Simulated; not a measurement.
A structure relaxed at PBE-D4/def2-SVP, charge 1, triplet:

Cartesian coordinates in Å:
```
Ni 0.062 -0.076 0.118
N 0.315 1.949 -0.339
C -0.224 2.410 -1.321
S -0.985 2.918 -2.650
N -0.094 -2.127 0.722
H 0.089 -2.806 -0.031
H -1.020 -2.385 1.095
H 0.570 -2.372 1.471
N -1.100 -0.441 -1.655
H -0.682 -1.062 -2.364
H -1.231 0.471 -2.146
H -2.053 -0.812 -1.520
N 1.236 0.493 1.846
H 0.821 0.490 2.790
H 1.318 1.485 1.562
H 2.197 0.144 1.972
N -1.706 0.577 1.146
H -1.564 1.599 1.088
H -1.851 0.359 2.143
H -2.616 0.405 0.695
N 1.878 -0.340 -0.991
H 2.122 0.653 -1.136
H 1.818 -0.747 -1.936
H 2.700 -0.784 -0.556
```

Q: Give its formula, name or SMILES.

A: [Ni(NCS)(NH3)5]+ (CH15N6NiS⁺).

Q: Summarise the bond lengths by kind (pairs closer than 1.2 times the sum of covalent radii, bridged metal pairs left out).

A: 6 × N–Ni 2.09 to 2.16 Å; 1 × C–N 1.21 Å; 1 × C–S 1.61 Å; 15 × H–N 1.03 to 1.04 Å. The metal has 6 neighbours: N 2.09 Å, N 2.14 Å, N 2.15 Å, N 2.16 Å, N 2.15 Å, N 2.14 Å.

Run time: the PBE-D4/def2-SVP relaxation behind this (24 atoms in its input) took 2.4 min on 4 threads of Arm Neoverse V1. The command was `dft run in.yaml --threads 4 --pin off --events-out ev --progress --plain --max-ram 9574MiB`. The host was shared, so the time is rough. The program was a development build.
